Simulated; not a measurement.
Consider the ligand exchange at the Si–O bond: `OB([SiH3])O[SiH3]` + `CB1CN1` → `CB1CN1[SiH3]` + `OB(O)[SiH3]`.

Program: an electronic-structure code. Geometries: PBE0-D4/def2-TZVP. ΔE: electronic, gas phase. CBS: MP2 limit from def2 TZ/QZ plus the TZ coupled-cluster correction, frozen cores. Functionals use def2-TZVPP. B3LYP here is the variant with VWN-RPA as its local correlation; programs differ in this. One conformer a species, not always the lowest.

```json
{"level": "r2SCAN-D4", "ΔE (kcal/mol)": "6.3", "difference from CCSD(T)/CBS": "-0.1"}
{"level": "PBE0-D4", "ΔE (kcal/mol)": "6.0", "difference from CCSD(T)/CBS": "-0.4"}
{"level": "ωB97X-V", "ΔE (kcal/mol)": "6.8", "difference from CCSD(T)/CBS": "0.4"}
{"level": "B2PLYP", "ΔE (kcal/mol)": "6.2", "difference from CCSD(T)/CBS": "-0.2"}
{"level": "PBE", "ΔE (kcal/mol)": "5.4", "difference from CCSD(T)/CBS": "-1.0"}
{"level": "PBE0", "ΔE (kcal/mol)": "5.8", "difference from CCSD(T)/CBS": "-0.6"}
{"level": "B3LYP", "ΔE (kcal/mol)": "6.2", "difference from CCSD(T)/CBS": "-0.2"}
{"level": "HF/def2-TZVPP", "ΔE (kcal/mol)": "6.8", "difference from CCSD(T)/CBS": "0.4"}
{"level": "MP2/def2-TZVPP", "ΔE (kcal/mol)": "5.8", "difference from CCSD(T)/CBS": "-0.6"}
{"level": "SCS-MP2/def2-TZVPP", "ΔE (kcal/mol)": "6.2", "difference from CCSD(T)/CBS": "-0.2"}
{"level": "CCSD/def2-TZVPP", "ΔE (kcal/mol)": "6.4", "difference from CCSD(T)/CBS": "0.0"}
{"level": "HF/def2-QZVPP", "ΔE (kcal/mol)": "6.9", "difference from CCSD(T)/CBS": "0.5"}
{"level": "SCS-MP2/def2-QZVPP", "ΔE (kcal/mol)": "6.3", "difference from CCSD(T)/CBS": "-0.1"}
{"level": "HF/CBS(def2)", "ΔE (kcal/mol)": "6.9", "difference from CCSD(T)/CBS": "0.5"}
{"level": "MP2/CBS(def2)", "ΔE (kcal/mol)": "6.0", "difference from CCSD(T)/CBS": "-0.4"}
{"level": "CCSD/CBS(def2)", "ΔE (kcal/mol)": "6.5", "difference from CCSD(T)/CBS": "0.1"}
{"level": "CCSD(T)/CBS", "ΔE (kcal/mol)": "6.4", "difference from CCSD(T)/CBS": "0"}
```

Largest T1 diagnostic among the species: 0.014.

CCSD(T)/CBS has its own doubt, a few kJ/mol and more with outer-core shells, so smaller differences from it don't rank the levels.

Wall times of runs on species here (9 to 13 atoms): PBE0-D4/def2-TZVPP single point (4 runs), 2.4 to 3.7 s each on 2 to 4 threads; r2SCAN-D4/def2-TZVPP single point (4 runs), 3.6 to 6 s each on 2 to 4 threads; wB97X-V/def2-TZVPP single point (4 runs), 6.5 to 9.5 s each on 2 to 4 threads; PBE0-D4/def2-TZVP relaxation (4 runs), 21 to 32 s each on 2 to 4 threads; CCSD(T)/def2-TZVPP single point (4 runs), 83 s to 3.5 min each on 2 to 4 threads; PBE0-D4/def2-TZVP vibrational analysis (2 runs), 1.8 to 2 min each on 2 threads. They ran on various Arm Neoverse and Intel Xeon processors. The hosts were shared with other jobs. The program was a development build.
